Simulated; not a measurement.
Program: an electronic-structure code.

The input (input.yaml):

```yaml
accuracy: low
crystal:
  lattice:
    - [8.591347, 0.0, 0.0]
    - [0.0, 8.591347, 0.0]
    - [0.0, 0.0, 15.05]
  atoms:
    - { symbol: Al, position: [0.0, 0.0, 0.0664452] }
    - { symbol: Al, position: [0.3333333, 0.0, 0.0664452] }
    - { symbol: Al, position: [0.6666667, 0.0, 0.0664452] }
    - { symbol: Al, position: [0.0, 0.3333333, 0.0664452] }
    - { symbol: Al, position: [0.3333333, 0.3333333, 0.0664452] }
    - { symbol: Al, position: [0.6666667, 0.3333333, 0.0664452] }
    - { symbol: Al, position: [0.0, 0.6666667, 0.0664452] }
    - { symbol: Al, position: [0.3333333, 0.6666667, 0.0664452] }
    - { symbol: Al, position: [0.6666667, 0.6666667, 0.0664452] }
    - { symbol: Al, position: [0.16079905, 0.17295685, 0.20499689] }
    - { symbol: Al, position: [0.48978085, 0.17299278, 0.19913321] }
    - { symbol: Al, position: [0.82352809, 0.16021512, 0.20285227] }
    - { symbol: Al, position: [0.16394029, 0.4981163, 0.19288213] }
    - { symbol: Al, position: [0.49584789, 0.5108512, 0.18444791] }
    - { symbol: Al, position: [0.81045629, 0.50832034, 0.20477144] }
    - { symbol: Al, position: [0.15808554, 0.83123907, 0.20435248] }
    - { symbol: Al, position: [0.48835518, 0.84216309, 0.20470303] }
    - { symbol: Al, position: [0.83264266, 0.85250676, 0.20806889] }
    - { symbol: Al, position: [-0.04019191, 0.01072678, 0.33952525] }
    - { symbol: Al, position: [0.27643963, 0.0161588, 0.35075318] }
    - { symbol: Al, position: [0.63806774, 0.04828671, 0.35485628] }
    - { symbol: Al, position: [0.00050372, 0.3226647, 0.32749777] }
    - { symbol: Al, position: [0.3298774, 0.31619988, 0.33340263] }
    - { symbol: Al, position: [0.6663034, 0.35654353, 0.33919707] }
    - { symbol: Al, position: [-0.01483767, 0.65432253, 0.32081461] }
    - { symbol: Al, position: [0.3208179, 0.6476993, 0.3536164] }
    - { symbol: Al, position: [0.66255359, 0.70589352, 0.31508161] }
    - { symbol: Cl, position: [0.23683735, 0.69558148, 0.48688433] }
basis:
  ecutwfc: 420.0
kpoints:
  mp_grid: { grid: [1, 1, 1] }
hamiltonian:
  xc: pbe
  pseudopotentials: { kind: paw, paw: { folder: soft_1 } }
scf:
  occupations: { method: fermi_dirac, width: 0.1 }
  lower_state_search: "off"
  max_iter: 84
md:
  timestep: 3.0
  n_steps: 25
  ensemble: nvt_langevin
  temperature: 100000.0
  initial_velocities: maxwell_boltzmann
  seed: 264146
  friction: 0.05
  constraints: [{ sites: [0, 1, 2, 3, 4, 5, 6, 7, 8] }]
```

Launched with:

```bash
$ dft run input.yaml --threads 1 --pin off --max-ram 3072MiB --backend cpu --events-out ev --progress --plain --runs-dir out
```

Q: What happens when this is run, and what is wrong with the input?

A: The starting temperature is far beyond what bonds survive. The program accepted the input, but its numbers aren't properties of this system. The run went to its last step.

```
md step     0: t =     0.00 fs  T = 100000.0 K  F+E_penalty+E_count = -15578.15505526 eV  E_kin = 245.593998 eV  (10 SCF iters)
md step     1: t =     3.00 fs  T = 104222.8 K  F+E_penalty+E_count = -15574.98381914 eV  E_kin = 255.965029 eV  (9 SCF iters)
md step     2: t =     6.00 fs  T = 90313.0 K  F+E_penalty+E_count = -15562.55780298 eV  E_kin = 221.803425 eV  (11 SCF iters)
md step     3: t =     9.00 fs  T = 92854.6 K  F+E_penalty+E_count = -15543.36563938 eV  E_kin = 228.045352 eV  (12 SCF iters)
md step     4: t =    12.00 fs  T = 69953.1 K  F+E_penalty+E_count = -15521.83928315 eV  E_kin = 171.800706 eV  (12 SCF iters)
md step     5: t =    15.00 fs  T = 82151.6 K  F+E_penalty+E_count = -15519.71729865 eV  E_kin = 201.759343 eV  (12 SCF iters)
md step     6: t =    18.00 fs  T = 83395.3 K  F+E_penalty+E_count = -15524.26100769 eV  E_kin = 204.813867 eV  (12 SCF iters)
md step     7: t =    21.00 fs  T = 59763.1 K  F+E_penalty+E_count = -15514.37050762 eV  E_kin = 146.774575 eV  (12 SCF iters)
md step     8: t =    24.00 fs  T = 70811.0 K  F+E_penalty+E_count = -15494.77493744 eV  E_kin = 173.907650 eV  (12 SCF iters)
md step     9: t =    27.00 fs  T = 61896.9 K  F+E_penalty+E_count = -15483.35653151 eV  E_kin = 152.015154 eV  (12 SCF iters)
md step    10: t =    30.00 fs  T = 85813.2 K  F+E_penalty+E_count = -15499.56037909 eV  E_kin = 210.752105 eV  (11 SCF iters)
md step    11: t =    33.00 fs  T = 92046.0 K  F+E_penalty+E_count = -15521.18729683 eV  E_kin = 226.059548 eV  (11 SCF iters)
md step    12: t =    36.00 fs  T = 98923.6 K  F+E_penalty+E_count = -15521.33123494 eV  E_kin = 242.950546 eV  (11 SCF iters)
md step    13: t =    39.00 fs  T = 98171.8 K  F+E_penalty+E_count = -15495.05904438 eV  E_kin = 241.104072 eV  (11 SCF iters)
md step    14: t =    42.00 fs  T = 113151.6 K  F+E_penalty+E_count = -15490.27570064 eV  E_kin = 277.893560 eV  (12 SCF iters)
md step    15: t =    45.00 fs  T = 119295.7 K  F+E_penalty+E_count = -15506.56268555 eV  E_kin = 292.983047 eV  (12 SCF iters)
md step    16: t =    48.00 fs  T = 114296.0 K  F+E_penalty+E_count = -15511.61578523 eV  E_kin = 280.704188 eV  (12 SCF iters)
md step    17: t =    51.00 fs  T = 123376.2 K  F+E_penalty+E_count = -15514.71922564 eV  E_kin = 303.004454 eV  (11 SCF iters)
md step    18: t =    54.00 fs  T = 144854.2 K  F+E_penalty+E_count = -15517.14832695 eV  E_kin = 355.753225 eV  (11 SCF iters)
md step    19: t =    57.00 fs  T = 132805.6 K  F+E_penalty+E_count = -15523.48142078 eV  E_kin = 326.162652 eV  (11 SCF iters)
md step    20: t =    60.00 fs  T = 115447.3 K  F+E_penalty+E_count = -15536.40193350 eV  E_kin = 283.531711 eV  (11 SCF iters)
md step    21: t =    63.00 fs  T = 116748.8 K  F+E_penalty+E_count = -15537.90479353 eV  E_kin = 286.728132 eV  (10 SCF iters)
md step    22: t =    66.00 fs  T = 108133.5 K  F+E_penalty+E_count = -15532.41404655 eV  E_kin = 265.569475 eV  (10 SCF iters)
md step    23: t =    69.00 fs  T = 112038.6 K  F+E_penalty+E_count = -15540.04231433 eV  E_kin = 275.160100 eV  (10 SCF iters)
md step    24: t =    72.00 fs  T = 103329.1 K  F+E_penalty+E_count = -15536.43608962 eV  E_kin = 253.770121 eV  (11 SCF iters)
md step    25: t =    75.00 fs  T = 101649.4 K  F+E_penalty+E_count = -15527.47713000 eV  E_kin = 249.644875 eV  (11 SCF iters)
```

Timing: the PBE dynamics run behind this (28 atoms in its input) took 3.4 min of wall time on one thread of Arm Neoverse V2, with a peak memory of 0.73 GiB. The host was shared, and the program was a development build.
